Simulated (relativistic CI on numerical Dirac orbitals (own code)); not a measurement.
**Calculated levels, Th⁷⁺**

Computed by Dirac-Coulomb-Breit CI, orbitals from a KLI potential per configuration, QED by a radiative potential, unscaled Slater integrals (own radial code, finite nucleus).

Configuration list (outside the closed core [Xe] 4f14): 5d¹⁰6s²6p³, 5d¹⁰6s6p⁴, 5d¹⁰6s²6p²5f, 5d¹⁰6s²6p²6d, 5d¹⁰6p⁵, 5d¹⁰6s6p³6d, 5d¹⁰6s²6p²6f, 5d¹⁰6s²6p5f6d, 5d¹⁰6s²6p²7s, 5d¹⁰6s²6p5f7s, 5d¹⁰6s6p³5f, 5d¹⁰6s²6p²6g, 5d¹⁰6s6p²5f², 5d¹⁰6s²6p²7p, 5d¹⁰6s6p³6f, 5d¹⁰6p⁴5f, 5d⁹6s²6p³5f, 5d¹⁰6s²6p²7d, 5d¹⁰6s6p³6g, 5d¹⁰6p⁴6d, 5d¹⁰6s²6p5f5g, 5d¹⁰6s²6p²8s, 5d¹⁰6s6p³7s, 5d¹⁰6s²6p²5g, 5d¹⁰6s6p²6d², 5d¹⁰6s²6p5f², 5d¹⁰6s²5f³, 5d¹⁰6s²5f²6d, 5d¹⁰6s6p5f²6d, 5d¹⁰6s²5f²6f, 5d¹⁰6s²5f²7s, 5d¹⁰6s²6p6d², 5d¹⁰6s²5f6d², 5d¹⁰6s²6d³, 5d¹⁰6s6p6d³, 5d¹⁰6s²6d²6f, 5d¹⁰6s²6d²7s, 5d¹⁰6p³5f², 5d¹⁰6p²5f³, 5d¹⁰6p²5f²6d, 5d¹⁰6p²5f²6f, 5d¹⁰6p²5f²7s, 5d¹⁰6s²6p6f², 5d¹⁰6s²5f6f², 5d¹⁰6s²6d6f², 5d¹⁰6s6p6d6f², 5d¹⁰6s²6f³, 5d¹⁰6s²6f²7s, 5d¹⁰6s²6p7s², 5d¹⁰6s²5f7s², 5d¹⁰6s²6d7s², 5d¹⁰6s6p6d7s², 5d¹⁰6s²6f7s². Double excitations out of closed p, d and f shells are left out; levels of such configurations are missing from the list, as are those of other unlisted configurations, and high levels can miss mixing partners. These lack a partner that the ground configuration has and come out too high: 5d⁹6s²6p³5f, 5d¹⁰6s6p³5f, 5d¹⁰6s²6p²6g, 5d¹⁰6s²6p²7p, 5d¹⁰6s6p³6f.

The lowest level is 5d¹⁰6s²6p³ ²P°3/2, with 41 % of that term; Hund's rules for 5d¹⁰6s²6p³ give ⁴S° with J = 3/2, of which the calculation keeps J, while another term leads.

| No. | Configuration | Term | J | E (eV) | % | jj configuration (%) |
| --- | --- | --- | --- | --- | --- | --- |
| 1 | 5d¹⁰6s²6p³ | ²P° | 3/2 | 0.0000 | 41 | 6p3/2 (96) |
| 2 | 5d¹⁰6s²6p³ | ⁴S° | 3/2 | 8.1964 | 50 | 6p1/2 6p3/2^2 (96) |
| 3 | 5d¹⁰6s²6p³ | ²D° | 5/2 | 9.3448 | 94 | 6p1/2 6p3/2^2 (94) |
| 4 | 5d¹⁰6s²6p³ | ²P° | 1/2 | 11.2113 | 97 | 6p1/2 6p3/2^2 (97) |
| 5 | 6p²(3P)5f | ⁴G° | 5/2 | 15.1126 | 38 | 6p1/2^2 5f5/2 (95) |
| 6 | 6p²(1S)5f | ²F° | 7/2 | 16.0851 | 28 | 6p1/2^2 5f7/2 (96) |
| 7 | 5d¹⁰6s²6p³ | ²P° | 3/2 | 19.5010 | 53 | 6p3/2^3 (92) |
| 8 | 6p²(1D)5f | ²G° | 7/2 | 23.0303 | 49 | 6p1/2 6p3/2 5f5/2 (94) |
| 9 | 6p²(3P)5f | ⁴G° | 5/2 | 23.2300 | 43 | 6p1/2 6p3/2 5f5/2 (96) |
| 10 | 6p²(3P)5f | ⁴F° | 3/2 | 23.9221 | 67 | 6p1/2 6p3/2 5f5/2 (98) |
| 11 | 6p²(3P)5f | ⁴G° | 9/2 | 23.9457 | 72 | 6p1/2 6p3/2 5f7/2 (67) |
| 12 | 6p²(3P)5f | ⁴D° | 7/2 | 23.9577 | 51 | 6p1/2 6p3/2 5f7/2 (76) |
| 13 | 6p²(1D)5f | ²G° | 9/2 | 24.3618 | 48 | 6p1/2 6p3/2 5f7/2 (62) |
| 14 | 6p²(3P)6d | ⁴F | 3/2 | 24.4143 | 35 | 6p1/2^2 6d3/2 (88) |
| 15 | 6p²(3P)5f | ²D° | 5/2 | 24.4937 | 37 | 6p1/2 6p3/2 5f7/2 (94) |
| 16 | 6s6p⁴(3P) | ⁴P | 5/2 | 24.6425 | 58 | 6s 6p3/2^2 (70) |
| 17 | 6p²(1D)5f | ²F° | 5/2 | 25.0633 | 48 | 6p1/2 6p3/2 5f5/2 (93) |
| 18 | 6p²(1D)5f | ²F° | 7/2 | 25.2120 | 53 | 6p1/2 6p3/2 5f7/2 (81) |
| 19 | 6p²(3P)5f | ⁴G° | 11/2 | 25.2611 | 49 | 6p1/2 6p3/2 5f7/2 (95) |
| 20 | 6p²(3P)5f | ⁴D° | 3/2 | 25.6509 | 45 | 6p1/2 6p3/2 5f5/2 (81) |
| 21 | 6p²(3P)5f | ⁴D° | 1/2 | 25.9013 | 57 | 6p1/2 6p3/2 5f5/2 (91) |
| 22 | 6p²(3P)5f | ²F° | 7/2 | 26.0450 | 47 | 6p1/2 6p3/2 5f5/2 (61) |
| 23 | 6p²(3P)5f | ²G° | 9/2 | 26.0525 | 55 | 6p1/2 6p3/2 5f7/2 (65) |
| 24 | 6p²(3P)5f | ²D° | 3/2 | 26.8211 | 63 | 6p1/2 6p3/2 5f7/2 (83) |
| 25 | 6p²(3P)5f | ²F° | 5/2 | 26.8523 | 57 | 6p1/2 6p3/2 5f7/2 (95) |
| 26 | 6p²(3P)6d | ⁴F | 5/2 | 27.4800 | 22 | 6p1/2^2 6d5/2 (70) |
| 27 | 6s6p⁴(1S) | ²S | 1/2 | 28.4876 | 41 | 6s 6p3/2^2 (79) |
| 28 | 6s6p⁴(3P) | ⁴P | 3/2 | 28.6592 | 27 | 6s 6p3/2^2 (65) |
| 29 | 6p²(1D)6d | ²F | 5/2 | 32.8486 | 44 | 6p1/2 6p3/2 6d3/2 (91) |
| 30 | 6p²(3P)6d | ⁴D | 3/2 | 32.8910 | 28 | 6p1/2 6p3/2 6d3/2 (84) |
| 31 | 6p²(3P)6d | ⁴D | 1/2 | 33.0281 | 70 | 6p1/2 6p3/2 6d3/2 (91) |
| 32 | 6s6p⁴(3P) | ⁴P | 3/2 | 33.2519 | 38 | 6s 6p1/2 6p3/2^3 (46) |
| 33 | 6p²(1D)5f | ²F° | 5/2 | 33.4164 | 39 | 6p3/2^2 5f5/2 (97) |
| 34 | 6p²(1D)5f | ²F° | 7/2 | 33.5595 | 28 | 6p3/2^2 5f5/2 (61) |
| 35 | 6p²(3P)5f | ⁴F° | 9/2 | 33.7674 | 45 | 6p3/2^2 5f7/2 (94) |
| 36 | 6p²(3P)6d | ⁴F | 7/2 | 33.8069 | 51 | 6p1/2 6p3/2 6d3/2 (69) |
| 37 | 6p²(1D)5f | ²D° | 3/2 | 33.8652 | 58 | 6p3/2^2 5f5/2 (81) |
| 38 | 6p²(3P)5f | ⁴G° | 11/2 | 34.1353 | 49 | 6p3/2^2 5f7/2 (94) |
| 39 | 6p²(3P)6d | ⁴D | 7/2 | 34.2605 | 49 | 6p1/2 6p3/2 6d5/2 (85) |
| 40 | 6p²(1D)6d | ²D | 5/2 | 34.3827 | 26 | 6p1/2 6p3/2 6d5/2 (63) |
| 41 | 6p²(3P)5f | ²G° | 9/2 | 34.4941 | 46 | 6p3/2^2 5f5/2 (92) |
| 42 | 6p²(3P)7s | ⁴P | 1/2 | 34.7240 | 45 | 6p1/2^2 7s (87) |
| 43 | 6p²(1D)5f | ²P° | 1/2 | 34.7875 | 55 | 6p3/2^2 5f5/2 (90) |
| 44 | 6p²(1D)6d | ²G | 9/2 | 35.2552 | 50 | 6p1/2 6p3/2 6d5/2 (93) |
| 45 | 6p²(1D)5f | ²P° | 3/2 | 35.3374 | 51 | 6p3/2^2 5f7/2 (78) |
| 46 | 6p²(1D)5f | ²D° | 5/2 | 35.4316 | 53 | 6p3/2^2 5f7/2 (74) |
| 47 | 6p²(3P)6d | ⁴P | 5/2 | 35.7120 | 34 | 6p1/2 6p3/2 6d3/2 (50) |
| 48 | 6p²(3P)5f | ²F° | 7/2 | 35.7354 | 53 | 6p3/2^2 5f7/2 (62) |
| 49 | 5d¹⁰6s²6p²6d | ²P | 3/2 | 36.3671 | 23 | 6p1/2 6p3/2 6d3/2 (68) |
| 50 | 6p²(1D)6d | ²P | 1/2 | 36.5155 | 33 | 6p1/2 6p3/2 6d3/2 (51) |
| 51 | 6p²(3P)6d | ⁴D | 3/2 | 36.6034 | 21 | 6p1/2 6p3/2 6d5/2 (40) |
| 52 | 6p²(1S)5f | ²F° | 7/2 | 36.8738 | 74 | 6p3/2^2 5f7/2 (93) |
| 53 | 6p²(1S)5f | ²F° | 5/2 | 37.0315 | 81 | 6p3/2^2 5f5/2 (75) |
| 54 | 6p²(1D)6d | ²S | 1/2 | 37.4160 | 34 | 6p1/2 6p3/2 6d5/2 (40) |
| 55 | 6p²(1D)6d | ²F | 7/2 | 37.4339 | 39 | 6p1/2 6p3/2 6d5/2 (73) |
| 56 | 6p²(3P)6d | ²F | 5/2 | 37.4717 | 31 | 6p1/2 6p3/2 6d3/2 (33) |
| 57 | 6p5f²(3H) | ⁴I° | 9/2 | 38.1227 | 63 | 6p1/2 5f5/2^2 (94) |
| 58 | 6p²(3P)6d | ²D | 3/2 | 38.3234 | 45 | 6p1/2 6p3/2 6d5/2 (75) |
| 59 | 6p²(3P)6d | ²D | 5/2 | 38.6089 | 33 | 6p1/2 6p3/2 6d5/2 (54) |
| 60 | 6p5f²(3H) | ⁴I° | 11/2 | 39.1512 | 56 | 6p1/2 5f5/2 5f7/2 (96) |
| 61 | 6p5f²(3F) | ⁴G° | 5/2 | 39.1885 | 73 | 6p1/2 5f5/2^2 (68) |
| 62 | 6p5f²(3F) | ²G° | 9/2 | 39.3316 | 30 | 6p1/2 5f5/2 5f7/2 (95) |
| 63 | 6p5f²(3F) | ⁴G° | 7/2 | 39.3973 | 38 | 6p1/2 5f5/2 5f7/2 (94) |
| 64 | 6s6p³(4S°)<5S°>5f | ⁶F | 7/2 | 39.5944 | 44 | 6s 6p3/2 5f5/2 (70) |
| 65 | 6s6p³(4S°)<5S°>5f | ⁶F | 9/2 | 39.7166 | 48 | 6s 6p3/2 5f7/2 (43) |
| 66 | 6s6p³(4S°)<5S°>5f | ⁶F | 3/2 | 39.7657 | 26 | 6s 6p3/2 5f5/2 (39) |
| 67 | 6s6p³(4S°)<5S°>5f | ⁶F | 5/2 | 39.8542 | 47 | 6s 6p3/2 5f5/2 (67) |
| 68 | 6p5f²(3F) | ²D° | 3/2 | 39.9808 | 42 | 6p1/2 5f5/2 5f7/2 (45) |
| 69 | 6p5f²(3F) | ²D° | 5/2 | 39.9831 | 31 | 6p1/2 5f5/2 5f7/2 (77) |
| 70 | 6s6p³(4S°)<5S°>5f | ⁶F | 1/2 | 40.0621 | 59 | 6s 6p3/2 5f5/2 (74) |

Energies count from the lowest computed level; ° marks odd parity. Percentages are summed over parent terms; the parents shown are those of the largest component, closed shells are left out there, and <> holds an intermediate term. Filled j subshells are mostly left out of the jj labels.

The mean weight of the leading LS term, summed over parents, in these 70 levels is 47 %, and that of the leading jj configuration (from the same eigenvectors) 77 %, so jj coupling describes them better and the LS labels are nominal.

At this charge configurations can still be misplaced by up to about 7 % of their energy. Levels and lines within the n = 5 or 6 shells can be off by up to 10 % or somewhat more, and those that change n by about 2 %, since core polarisation is missing. Levels that differ in their count of f electrons can be misplaced by several ten thousand cm⁻¹, since the correlation energy of f electrons is missing or only estimated; rates across such gaps can be off by orders of magnitude.

LS names give the leading component of a level, which can be under half, so a name can repeat, a term be missing and a line seem to break the LS rules.

The run behind this took 27 s (wall time) on one thread of Arm Neoverse N1. The host was shared with other jobs, which can slow a run.
